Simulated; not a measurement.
Ionisation ladder of mendelevium, from Md to Md3+. Each ion is in the ground configuration listed by NIST, and IE = E(next ion) - E(this ion). Method: scalar-relativistic Kohn-Sham, PBE, spin-polarised, spherical densities, point nucleus; open shells are filled with parallel spins first (spin-orbit coupling, left out, can overturn this in heavy ions); computed with a radial shooting solver on a logarithmic mesh with Libxc functionals.

species  configuration  E (hartree)  IE, Delta-SCF (eV)  <r> HOMO (bohr)  IE, NIST (eV)       kind  error (eV)
Md       [Rn] 5f13 7s2  -35654.0108               6.598             3.81            6.6  semi-emp.      +0.018
Md+      [Rn] 5f13 7s1  -35653.7683              12.994             3.43           12.4  semi-emp.      +0.594
Md2+         [Rn] 5f13  -35653.2907              27.490             1.08           24.3  semi-emp.      +3.190
Md3+         [Rn] 5f12  -35652.2805              43.376             1.04           40.0  semi-emp.      +3.376

Reference values: NIST Atomic Spectra Database (exp. = measured, semi-emp. = semi-empirical, theory = theoretical value adopted there). Errors are taken from the NIST values before rounding. The ionisation energy per charge of the ion left behind rises most, in proportion, at Md2+ ([Rn] 5f13), from 6.497 to 9.163 eV. Against the entries that are not theoretical the mean signed error is +6.7 % and the largest +13.1 %. Open shells are spherical and high-spin; term and fine-structure splittings are not resolved. Spin-orbit splitting is averaged out at the scalar-relativistic level.

Time and hardware: 5 timed runs behind this needed 0.36 to 2.9 s of wall time each (median 0.39 s), on one thread (processor not recorded).
